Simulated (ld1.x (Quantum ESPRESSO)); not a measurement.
## barium (Ba): ultrasoft pseudisation with PBEsol, fully relativistic reference atom.

```json
{
 "Element": "Ba",
 "Generator": "ld1.x (Quantum ESPRESSO) 7.5",
 "Type": "ultrasoft",
 "Functional": "PBEsol",
 "Relativity": "fully relativistic",
 "Frozen core": "[Kr] 4d10 5s2",
 "Valence charge": "8",
 "Reference configuration": "5p6 5d0 6s1 6p0 (charge +1)",
 "Partial waves": "6s (bound): rcut 3.10, rcutus 3.85 bohr; 6s channel at 2.5 Ry: rcut 3.10, rcutus 3.85 bohr; 5p (bound): rcut 2.45, rcutus 3.05 bohr; 6p (bound, empty): rcut 2.45, rcutus 3.05 bohr; 5d (bound, empty): rcut 2.55, rcutus 2.90 bohr; 5d channel at 2.75 Ry: rcut 2.55, rcutus 2.90 bohr",
 "Local potential": "all-electron potential smoothed inside 2.95 bohr (lloc = -1)",
 "Core correction": "Bessel-smoothed model core, default radius (core density twice the valence density)",
 "Augmentation charge": "built from norm-conserving waves at rcut, not smoothed further"
}
```

Open shells are filled in proportion to 2j + 1 (rel_dist='average').

All-electron outer shells of the reference configuration (PBEsol, scalar-relativistic, ld1.x):

```tsv
shell	level (eV)	outermost node (bohr)	outermost maximum (bohr)
5s	-39.39	0.80	1.47
5p	-24.38	0.86	1.67
6s	-7.59	1.95	3.86
5d	-7.08	1.00	2.40
6p	-4.96	2.31	4.77
```

**Question.** Is a potential produced?

**Answer.** No. ld1.x (Quantum ESPRESSO) 7.5 stopped with "run_pseudo: Errors in PS-KS equation": the pseudo-atom solver did not find the valence states with the expected number of nodes, which is the usual sign of a ghost state. Before that it printed "Warning: n=2, l=1 expected 0 nodes, found 1".

Time and hardware: the run behind this lasted 0.68 s of wall time on one thread (processor not recorded).
